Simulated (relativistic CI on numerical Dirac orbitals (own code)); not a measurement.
What each ingredient does to the levels of Cf¹⁹⁺

Base calculation: Dirac-Coulomb-Breit CI, KLI orbitals optimised for each configuration, model QED (radiative potential, 1s self-energy scaled to tabulated hydrogen-like ionisation energies), unscaled Slater integrals.

CI space (outside the closed core [Kr] 4d10 4f14 5s2): 5p⁶5d¹⁰6s, 5p⁶5d¹⁰5f, 5p⁶5d¹⁰6p, 5p⁶5d¹⁰6d, 5p⁶5d⁹6s5f, 5p⁶5d¹⁰6f, 5p⁶5d⁹6s², 5p⁶5d¹⁰6g, 5p⁶5d¹⁰5g, 5p⁶5d¹⁰7s, 5p⁶5d⁹6s5g, 5p⁶5d⁹6s6p, 5p⁵5d¹⁰6s5f, 5p⁶5d¹⁰7p, 5p⁶5d¹⁰7d, 5p⁶5d⁹6s6d, 5p⁶5d¹⁰8s, 5p⁶5d¹⁰8p, 5p⁵5d¹⁰6s5g. Double excitations out of closed p, d and f shells are left out; levels of such configurations are missing from the list, as are those of other unlisted configurations, and high levels can miss mixing partners.

The lowest level and the first level of each name with at least 55 % of one term (blank where a level has no safe partner in the second run):

```tsv
Level	Base (cm⁻¹)	Shift (cm⁻¹)
5p⁶5d¹⁰6s ²S1/2	0	0
5p⁶5d¹⁰5f ²F°5/2	164170	-5966
5p⁶5d¹⁰5f ²F°7/2	185479	-5966
5p⁶5d¹⁰6p ²P°1/2	247378	+2570
5p⁶5d¹⁰6p ²P°3/2	480870	+2570
5p⁶5d¹⁰6d ²D3/2	865514	+4668
5p⁶5d¹⁰6d ²D5/2	904942	+4690
5p⁶5d⁹6s² ²D5/2	959020	+6121
5p⁶5d⁹6s5f ⁴P°1/2	1052704	+1631
5p⁶5d⁹6s5f ⁴P°3/2	1064519	+1634
5p⁶5d⁹6s² ²D3/2	1073884	+6143
5p⁶5d⁹6s5f ²P°1/2	1077691	+1633
5p⁶5d⁹6s5f ⁴H°11/2	1087199	+1633
5p⁶5d⁹6s5f ⁴H°13/2	1095146	+1634
5p⁶5d⁹6s5f ²H°11/2	1113220	+1633
5p⁶5d⁹6s5f ⁴G°11/2	1129502	+1631
5p⁶5d⁹6s5f ²G°9/2	1143361	+1631
5p⁶5d⁹6s5f ⁴D°1/2	1154725	+1642
5p⁶5d⁹6s5f ⁴H°7/2	1196800	+1610
5p⁶5d¹⁰5g ²G9/2	1198619	-868
5p⁶5d¹⁰5g ²G7/2	1199148	-868
5p⁶5d¹⁰7s ²S1/2	1225442	+2227
```

At this charge transitions that keep the count of f electrons are usually good to a few per cent. Levels that differ in their count of f electrons can be misplaced by several ten thousand cm⁻¹, since the correlation energy of f electrons is missing or only estimated; rates across such gaps can be off by orders of magnitude.

(1) One thing was changed in a second run, which moved the levels as shown. Which?
A. QED terms removed
B. Breit term removed
C. configuration mixing switched off
D. P86 correlation estimate

## Answers

(1) D. P86 correlation estimate. A correlation estimate moves all levels of a configuration together before mixing; mixed levels move by a weighted share.

LS names give the leading component of a level, which can be under half, so a name can repeat, a term be missing and a line seem to break the LS rules.

Timing: two timed runs behind this took 2.7 s of wall time each, on one thread of Intel Xeon Platinum 8375C (Ice Lake). The hosts were shared with other jobs.
